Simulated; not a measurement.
One geometry of `C[CH](Cl)[ZnH]`, several functionals.

```yaml
crystal:
  periodic: [false, false, false]
  atoms:
    - {symbol: C, position_ang: [0.578034, 0.642202, -0.808297]}
    - {symbol: C, position_ang: [-0.164765, -0.503762, -0.160897]}
    - {symbol: Cl, position_ang: [1.019514, -1.813440, 0.302247]}
    - {symbol: Zn, position_ang: [-1.071792, -0.204207, 1.554227]}
    - {symbol: H, position_ang: [1.149356, 0.311596, -1.681545]}
    - {symbol: H, position_ang: [-0.139713, 1.399080, -1.141034]}
    - {symbol: H, position_ang: [1.274494, 1.122458, -0.117901]}
    - {symbol: H, position_ang: [-0.817332, -0.986981, -0.889535]}
    - {symbol: H, position_ang: [-1.739396, -0.013144, 2.925735]}
basis:
  gaussian: {orbitals: def2-TZVPP}
hamiltonian: {xc: {name: wB97X-V}}
output: {orbitals: {seedname: orbitals}}
```

```sh
$ dft run in.yaml --threads 4 --pin off --events-out ev --progress --plain --max-ram 10444MiB
```

Shortened log:

```
Functional definition: wB97X-V
  name "wB97X-V"
  cite "Mardirossian & Head-Gordon, Phys. Chem. Chem. Phys. 16, 9904 (2014) doi:10.1039/C3CP54374A"
  cite "Becke, J. Chem. Phys. 107, 8554 (1997) doi:10.1063/1.475007"
  cite "Vydrov & Van Voorhis, J. Chem. Phys. 133, 244103 (2010) doi:10.1063/1.3521275"
  parameter omega = 0.3/bohr
  parameter cx = 0.167
  parameter cx1 = 0.603
  parameter cx2 = 1.194
  parameter css0 = 0.556
  parameter css1 = -0.257
  parameter cos0 = 1.219
  parameter cos1 = -1.850
  parameter b = 6.0
  parameter c = 0.01
  exchange = spin_sum(e_x_unif_sr(omega)*poly(b97_u_x, 1 - cx, cx1, cx2)) + cx*exact_x_sr(omega) + exact_x_lr(omega)
  correlation = spin_sum(e_c_pw_same_spin*poly(b97_u_same, css0, css1))
      + integral(e_c_pw_opposite_spin*poly(b97_u_opposite, cos0, cos1)) + vv10(b, c)
1501 factors; their error is unknown
290 factors; integrals over basis functions are off by at most 1.2e-5 eV
mean field evaluation 1: about -63088.0939 eV, gradient 4.6e1 eV
mean field evaluation 2: about -63088.4255 eV, gradient 5.8e1 eV
mean field evaluation 4: about -63091.7012 eV, gradient 2.3e0 eV
mean field evaluation 8: about -63091.7187 eV, gradient 6.0e-2 eV
mean field evaluation 16: about -63091.7755 eV, gradient 1.1e-4 eV
mean field -63091.77549434 eV, -2318.5799842756 hartree, gradient 2.0e-5 eV, S^2 0.000000; 0 other end points of the search recorded, 0 dependent functions left out
reference -63091.77549210 eV, -2318.5799841931 hartree; 32, 32 occupied and 206, 206 virtual orbitals, 1501 factors
Total energy: -63091.77549210 eV, -2318.5799841931 hartree
```

Run time 8.5 s (4 threads of an Arm Neoverse V1 on a shared host); peak host memory 0.79 GiB.

Changing it to `hamiltonian: {xc: r2scan, dispersion: d4}` and forces (abridged; 5.5 s):

```
Functional definition: r2SCAN
mean field evaluation 16: about -63096.2607 eV, gradient 8.7e-3 eV
mean field -63096.26066790 eV, -2318.7448113639 hartree, gradient 5.5e-5 eV, S^2 0.000000
Total energy: -63096.30569175 eV, -2318.7464659596 hartree
Atom 0 force     0.064864     0.099160    -0.038238 eV/Å
Atom 1 force    -0.299165     0.150233     0.031068 eV/Å
Atom 2 force     0.166509    -0.197031     0.107927 eV/Å
Atom 3 force    -0.028349     0.008515     0.103365 eV/Å
Atom 4 force    -0.007493     0.002750     0.008880 eV/Å
Atom 5 force     0.003127    -0.014042     0.009018 eV/Å
Atom 6 force    -0.012340    -0.009939    -0.008520 eV/Å
Atom 7 force     0.001314    -0.002555    -0.004198 eV/Å
Atom 8 force     0.111532    -0.037092    -0.209302 eV/Å
Dipole moment:    -0.228922     0.304169    -0.181769 e Å
```
